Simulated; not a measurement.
Someone proposes this structure and relaxes it. [boroxine]+, multiplicity 2.

```xyz
9

B     -0.6562     1.1621     0.2629
O     -1.3229     0.0188     0.1978
B     -0.7252    -1.1353    -0.0206
O      0.6353    -1.1859    -0.2662
B      1.3325    -0.0166    -0.2559
O      0.7061     1.1437    -0.0012
H     -1.1458     2.2077     0.4782
H     -1.3209    -2.1719     0.0182
H      2.4972    -0.0226    -0.4133
```
Charge +1, spin multiplicity 2.

The numbers are results of PBE/def2-TZVP, unrestricted, not measurements.

After 14 energy evaluations the energy has fallen by 39.08 kJ/mol and the intended bonds are there. The end point (C2v): minimum.

Final geometry:
Bond lengths (Å): B1–O2 1.399, B1–O6 1.399, B1–H7 1.181, O2–B3 1.361, B3–O4 1.384, B3–H8 1.221, O4–B5 1.384, B5–O6 1.361, B5–H9 1.222; angles (°): O2–B1–O6 105.8, O2–B1–H7 127.1, O6–B1–H7 127.1, B1–O2–B3 129.3, O2–B3–O4 120.3, O2–B3–H8 120.0, O4–B3–H8 119.8, B3–O4–B5 115.0, O4–B5–O6 120.3, O4–B5–H9 119.7, O6–B5–H9 119.9, B1–O6–B5 129.3.

No other multiplicity that converged ends lower. At the end point <S²> = 0.75. Bonds are judged by distance (1.2 times the sum of covalent radii, 1.32 for bridging hydrogen, 1.5 where pieces are held stiffly; atoms across a flat four-ring of two O, N, S or halogen bridges, and doubly bridged s-block atoms, are not joined).
